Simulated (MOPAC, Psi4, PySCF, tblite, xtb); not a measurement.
Dimer CH2O ··· CH2O2 (SMILES C=O and O=CO) at R = 3.07 Å between the centres of mass, closest contact 1.83 Å (lowest of the rigid-body minima from ten starts at GFN2-xTB). Geometry in Å and degrees:

```
O
C 1 1.1968
O 2 1.3439 1 125.19
H 3 0.9719 2 107.71 1 -0.01
H 2 1.0973 1 125.24 3 179.97
O 4 1.8319 3 172.28 2 -10.14
C 6 1.1988 4 122.61 3 11.48
H 7 1.1075 6 122.05 4 -179.11
H 7 1.1075 8 115.90 6 179.99
```

GFN2-xTB (tblite); SAPT0/jun-cc-pVDZ, frozen core (Psi4); PBE0/def2-TZVP, counterpoise-corrected (Psi4); PBE0-D3(BJ)/def2-TZVP, counterpoise-corrected (Psi4); PBE/def2-TZVP, counterpoise-corrected (Psi4); PBE-D3(BJ)/def2-TZVP, counterpoise-corrected (Psi4); HF/aug-cc-pVDZ, counterpoise-corrected (Psi4); MP2/aug-cc-pVDZ = DF-MP2/aug-cc-pVDZ, frozen core, counterpoise-corrected (Psi4 1.11); SCS-MP2/aug-cc-pVDZ = DF-SCS-MP2/aug-cc-pVDZ, frozen core, counterpoise-corrected in Psi4; PM3, restricted, heats of formation (MOPAC); PM7, restricted, heats of formation (MOPAC); GFN1-xTB (xtb); RKS-B3LYP/6-31G* = restricted B3LYP/6-31G*, spherical d, no counterpoise correction (PySCF); RHF/6-31G* = restricted Hartree-Fock/6-31G*, spherical d, no counterpoise correction in PySCF 2.14.0; RHF/3-21G = restricted Hartree-Fock/3-21G, no counterpoise correction in PySCF 2.14.0; RKS-B3LYP/3-21G = restricted B3LYP/3-21G, no counterpoise correction in PySCF.

Problem. What interaction energy does each level give?

Solution. 
```
method                 E_int / kcal/mol
---------------------  ----------------
RKS-B3LYP/3-21G                  -17.04
RHF/3-21G                        -14.75
RKS-B3LYP/6-31G*                 -10.47
SAPT0/jun-cc-pVDZ                 -9.82
PBE0-D3(BJ)/def2-TZVP             -9.08
RHF/6-31G*                        -8.92
GFN1-xTB                          -8.90
PBE-D3(BJ)/def2-TZVP              -8.71
PBE0/def2-TZVP                    -8.03
GFN2-xTB                          -7.72
PM7                               -7.63
PBE/def2-TZVP                     -7.56
MP2/aug-cc-pVDZ                   -7.51
HF/aug-cc-pVDZ                    -6.73
SCS-MP2/aug-cc-pVDZ               -6.64
PM3                               -3.49
```
